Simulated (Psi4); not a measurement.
Intended: Br3Ga, charge -1, doublet, at a GFN2-xTB geometry (such geometries of metal compounds can be far from the true shape) (a state made from the parent by changing its charge; the spin is typed, not shown lowest) (a gas-phase anion, which may not be bound at this level), SCAN/3-21G in Psi4.

Input for Psi4:
```
memory 2 GB

molecule mol {
-1 2
Ga   -0.19915779   -0.53775675   -0.36201207
Bn    2.27742173   -0.19757029   -0.58435025
Br   -0.74055866   -0.86453164    2.06671403
Br   -1.36046617    1.53840077   -1.16172452
}

set basis 3-21g
set reference uks

energy('scan')
print_variables()
```

Output, abridged:

```
Traceback (most recent call last):
  File "psi4", line 375, in <module>
  File "<string>", line 15, in <module>
  File "site-packages/psi4/driver/molutil.py", line 285, in geometry
  File "site-packages/qcelemental/molparse/from_string.py", line 277, in from_string
  File "site-packages/qcelemental/molparse/from_arrays.py", line 97, in from_input_arrays
  File "site-packages/qcelemental/molparse/from_arrays.py", line 356, in from_arrays
  File "site-packages/qcelemental/molparse/from_arrays.py", line 678, in validate_and_fill_nuclei
  File "site-packages/qcelemental/molparse/nucleus.py", line 301, in reconcile_nucleus
  File "site-packages/qcelemental/molparse/nucleus.py", line 167, in offer_element_symbol
  File "site-packages/qcelemental/periodic_table.py", line 185, in to_Z
  File "site-packages/qcelemental/periodic_table.py", line 93, in _resolve_atom_to_key
  File "site-packages/qcelemental/periodic_table.py", line 84, in resolve_eliso

qcelemental.exceptions.NotAnElementError: Bn

Printing out the relevant lines from the Psithon --> Python processed input file:
    from psi4.driver.wrapper_database import database, db, DB_RGT, DB_RXN
    from psi4.driver.wrapper_autofrag import auto_fragments
    psi4_io = core.IOManager.shared_object()
    core.set_memory_bytes(2000000000)

--> mol = geometry("""
    -1 2
    Ga   -0.19915779   -0.53775675   -0.36201207
    Bn    2.27742173   -0.19757029   -0.58435025
    Br   -0.74055866   -0.86453164    2.06671403
    Br   -1.36046617    1.53840077   -1.16172452

!--------------------------------!
!                                !
!  Bn                            !
!                                !
!--------------------------------!
```

### Question
What went wrong, and how is it mended?

### Answer
The element symbol of atom 2 was typed as Bn. The program stops before any SCF cycle: `qcelemental.exceptions.NotAnElementError: Bn`. Mend: type Br.
```diff
 -1 2
-Ga   -0.19915779   -0.53775675   -0.36201207
-Bn    2.27742173   -0.19757029   -0.58435025
-Br   -0.74055866   -0.86453164    2.06671403
-Br   -1.36046617    1.53840077   -1.16172452
+  Ga   -0.199158   -0.537757   -0.362012
+  Br    2.277422   -0.197570   -0.584350
+  Br   -0.740559   -0.864532    2.066714
+  Br   -1.360466    1.538401   -1.161725
 }
```
The mended run converges to -9601.60239 Eh.
